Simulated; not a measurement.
`O[CH2][ZnH]` + HCl → `Cl[CH2][ZnH]` + H₂O at 298.15 K and 1 bar (substitution at a C–O bond).

Computed with an electronic-structure code on PBE0-D4/def2-TZVP structures; ΔE is electronic, products minus reactants. CBS: MP2 limit from def2 TZ/QZ plus the TZ coupled-cluster correction, frozen cores. This one scheme is used for every species. Scalar relativity is left out up to krypton. One conformer a species, not always the lowest.

```
       species  CCSD(T)/CBS energy (Eh)  H − E (kJ/mol)  S (J/(mol·K))
 `O[CH2][ZnH]`              -1893.96502           138.6          295.4
           HCl               -460.38127            26.6          186.8
`Cl[CH2][ZnH]`              -2277.98947           102.8          300.3
           H₂O                -76.37941            66.4          188.7
```

H − E and S are ideal-gas, rigid-rotor, harmonic terms from PBE0-D4/def2-TZVP, for one conformer and one mirror image of each species. 1 Eh = 2625.50 kJ/mol, R = 8.31446 J/(mol·K).

Question: By hand: ΔE, ΔH, ΔS and ΔG.

Answer: ΔE = (-2277.98947) + (-76.37941) − (-1893.96502) − (-460.38127) = -0.02259 Eh = -59.3 kJ/mol. Δ(H − E) = 102.8 + 66.4 − 138.6 − 26.6 = 4.0, so ΔH = -55.3 kJ/mol. ΔS = 300.3 + 188.7 − 295.4 − 186.8 = 6.8 J/(mol·K). ΔG = -55.3 − 298.15 × (6.8)/1000 = -57.3 kJ/mol.

Question: By hand: the equilibrium constant, and the temperature at which ΔG would vanish if ΔH and ΔS stayed fixed.

Answer: log₁₀ K = −ΔG/(RT ln 10) = 10.0. ΔH and −TΔS have one sign here, so there is no such temperature.

The number of gas molecules stays the same, so ΔS is small and ΔH decides. A doubt of 5 kJ/mol in ΔE shifts log₁₀ K by 0.9 here. Other conformers and mirror images would add mixing entropy, several J/(mol·K) or more a flexible species. These are equilibria of isolated gas molecules and say nothing of rates. Largest T1 diagnostic: 0.014 (customary marks: 0.02 for closed shells, 0.045 for open ones).

ΔS is within the doubt of such terms, so its sign, and with it that verdict, could turn.

Wall-clock times of runs on species here (2 to 7 atoms): PBE0-D4/def2-TZVP relaxation (4 runs), 0.65 to 22 s each; PBE0-D4/def2-TZVP vibrational analysis (4 runs), 0.8 to 85 s each. They ran on 2 threads of Arm Neoverse V1 or Arm Neoverse V2 (where recorded). Some hosts were shared with other jobs. The program was a development build.
